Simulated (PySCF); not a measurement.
Compound: C₇H₉N.
Cartesian coordinates in Å at the PBE0-D3(BJ)/def2-SVP level; atoms count from 1:
```
atom  x, y, z in Å
C1    -2.832   -1.494   -0.820
C2    -2.005   -0.534   -0.371
C3    -0.566   -0.659   -0.348
C4     0.331    0.279    0.074
C5    -0.042    1.593    0.594
C6     0.838    2.551    0.917
N7     1.704    0.055   -0.046
C8     2.228   -1.010    0.391
H9    -2.446   -2.441   -1.210
H10   -3.916   -1.362   -0.809
H11   -2.446    0.394    0.007
H12   -0.158   -1.588   -0.758
H13   -1.110    1.781    0.726
H14    1.911    2.393    0.784
H15    0.503    3.515    1.306
H16    1.652   -1.787    0.929
H17    3.301   -1.188    0.235
```

Linear response at B3LYP/def2-SVPD (PySCF, frozen core in the response, non-relativistic). Isolated species at its PBE0-D3(BJ)/def2-SVP geometry (one conformer only).

Static isotropic polarisability: 113.30 au (16.79 Å³), principal values 60.9, 103.4, 175.6 au.

(1) What is the polarisability at 1064 nm and at the sodium D line?

(2) What is the isotropic C6 coefficient between two such molecules, C6 = (3/π)∫α(iω)² dω?

(3) Which effective excitation energy ω̄ makes London's formula C6 = (3/4)α²ω̄ exact here?

(4) How anisotropic is the static polarisability, by Δα² = ½[(α1 − α2)² + (α2 − α3)² + (α3 − α1)²]?

(5) What three-body coefficient follows from the one-pole estimate C9 = (3/4)·α·C6?

(6) What n − 1 at the D line would an ideal gas of it have at 273.15 K and 1 atm (2.6868 × 10¹⁹ cm⁻³), by n − 1 = 2π·N·α′?

Answers

(1) 116.55 au at 1064 nm (+2.9 %), 125.91 au at 589.3 nm (+11.1 %). The rise at 589.3 nm is 3.88 times that at 1064 nm; a pure ω² law gives 3.26. The lowest singlet lies at 326 nm, shorter than both wavelengths.

(2) 3806 au (Eh·bohr⁶) by a ten-point quadrature over imaginary frequencies, which is 2270 eV·Å⁶ or 219 J·nm⁶/mol.

(3) ω̄ = 4·C6/(3α²) = 0.395 Eh = 10.8 eV. A one-pole form α(ω) = α/(1 − ω²/ω̄²) fitted to the 1064 nm value gives 7.0 eV.

(4) Δα = 100.4 au, or 0.89 of the isotropic value.

(5) 323000 au. This is an estimate from the two numbers above, not a computed integral.

(6) 31.50 × 10⁻⁴, a formal value whether or not that pressure can be reached.

Cost: the TDDFT B3LYP/def2-SVPD run behind this (17 atoms in its input) took 59 s of wall time on one thread (processor not recorded).
